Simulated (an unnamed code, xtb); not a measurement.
One start relaxed at several levels (xtb for GFN2-xTB, else the unnamed code in def2-TZVP; the unnamed code runs restricted): Si(SiH3)4, start shape: trigonal monopyramidal.

```xyz
17

Si    -0.1943    -0.4118    -0.4334
Si     0.5169     1.0956     1.1533
H      0.7432     0.3929     2.4359
H      1.7800     1.7243     0.7064
H     -0.5146     2.1406     1.3392
Si    -0.3157     1.2812    -1.9874
H      0.0893     2.5585    -1.3590
H      0.5899     0.9795    -3.1184
H     -1.7046     1.3958    -2.4855
Si    -2.0260    -0.9149     0.8655
H     -2.8503    -1.9368     0.1824
H     -1.5748    -1.4398     2.1736
H     -2.8325     0.3078     1.0770
Si     1.7589    -1.6016    -0.1784
H      1.7471    -2.7709    -1.0856
H      2.9121    -0.7344    -0.5075
H      1.8753    -2.0658     1.2220
```
Charge 0, spin multiplicity 1.

Saddle points are followed down their imaginary modes. At PBE the first stationary point is already tetrahedral at the central Si, 12.6 kcal/mol below the start; it has one SiH3 group eclipsed, and its imaginary mode twists that group. Bonds are judged by distance (1.2 times the sum of covalent radii, 1.32 for bridging hydrogen, 1.5 where pieces are held stiffly; atoms across a flat four-ring of two O, N, S or halogen bridges, and doubly bridged s-block atoms, are not joined).

```tsv
level	first stationary point	lowering from it (kcal/mol)	final structure	point group	Si–Si bonds (Å)	Si–H bonds (Å)	lowest mode (cm⁻¹)	rough cost (core-s, shared machine)
GFN2-xTB	first-order saddle, 45i cm⁻¹	0.2	same bonds, tetrahedral	Td	2.344	1.465	41	-
PBE	first-order saddle, 80i cm⁻¹	0.7	same bonds, tetrahedral	Td	2.351	1.497	68	1000
PBE0	?	?	same bonds, tetrahedral	Td	?	?	67	3000
```

Problem. Estimate the withheld PBE0 entries.

Solution. 
- PBE0, first stationary point: first-order saddle, 81i cm⁻¹
- PBE0, Si–Si bonds (Å): 2.341 to 2.342
- PBE0, Si–H bonds (Å): 1.488
- PBE0, lowering from it (kcal/mol): 0.7
